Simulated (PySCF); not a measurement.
An unknown gives this computed stick spectrum. Method: TDDFT PBE0/def2-SVPD, vertical, gas phase, core orbitals frozen in the response (PySCF). Geometries: GFN2-xTB, one conformer each.

| state | E (eV) | f |
| --- | --- | --- |
| S1 | 4.99 | 0.183 |
| S2 | 5.28 | 0.0039 |
| S3 | 5.88 | 0.472 |
| S4 | 6.25 | 0.0016 |
| S5 | 6.48 | 0.0004 |
| S6 | 6.81 | 0.011 |

Orbital energies (eV): HOMO-3 -9.74, HOMO-2 -9.33, HOMO-1 -8.33, HOMO -6.86, LUMO -1.32, LUMO+1 -0.18, LUMO+2 0.32.

Task: Which structure fits? All have the formula C6H7FO2.
A. `C[C@@H]1C(=O)CC(=O)[C@H]1F`
B. `COC1=C[C@@H](F)C=CO1`
C. `C=C/C(C(=O)O)=C(/C)F`
D. `COC1=C(F)CCC1=O`

Result: C. Its S1 lies at 4.99 eV; the nearest of the others has S1 at 5.54 eV. S1 is HOMO→LUMO (75%), HOMO→LUMO+1 (23%). Löwdin shares by element: HOMO carbon 78% or more (atoms not listed hold the other 22%); LUMO carbon 62% or more (atoms not listed hold the other 38%). At the same level the other candidates give, for their lowest levels:
- `C[C@@H]1C(=O)CC(=O)[C@H]1F`: 3.85 eV (f 0.001); 4.27 eV (f 0.001); 5.16 eV (f 0.006); 5.74 eV (f 0.009); 7.04 eV (f 0.001); T1 3.31 eV; HOMO -7.62, LUMO -1.87 eV
- `COC1=C[C@@H](F)C=CO1`: 5.54 eV (f 0.031); 6.15 eV (f 0.017); 6.43 eV (f 0.045); 6.85 eV (f 0.006); 7.04 eV (f 0.003); T1 4.31 eV; HOMO -6.69, LUMO -0.08 eV
- `COC1=C(F)CCC1=O`: 4.20 eV (f 0.000); 5.27 eV (f 0.152); 6.22 eV (f 0.009); 6.84 eV (f 0.011); 6.88 eV (f 0.007); T1 3.48 eV; HOMO -7.07, LUMO -1.19 eV

Shape of the structure used: `[CH2:1]=[CH:2]/[C:3]([C:4](=[O:5])[OH:6])=[C:7](/[CH3:8])[F:9]`: C1–C2–C3–C4 0°, C2–C3–C4–O5 -40°, H–O6–C4–C3 -178°.
Triplets come from the Tamm–Dancoff approximation.

Time and hardware: 4 timed runs behind this (TDDFT PBE0/def2-SVPD; inputs of 16 atoms) needed 36 to 50 s of wall time each, on one thread of Arm Neoverse V1 or Arm Neoverse V2. The hosts were shared, so the times are rough.
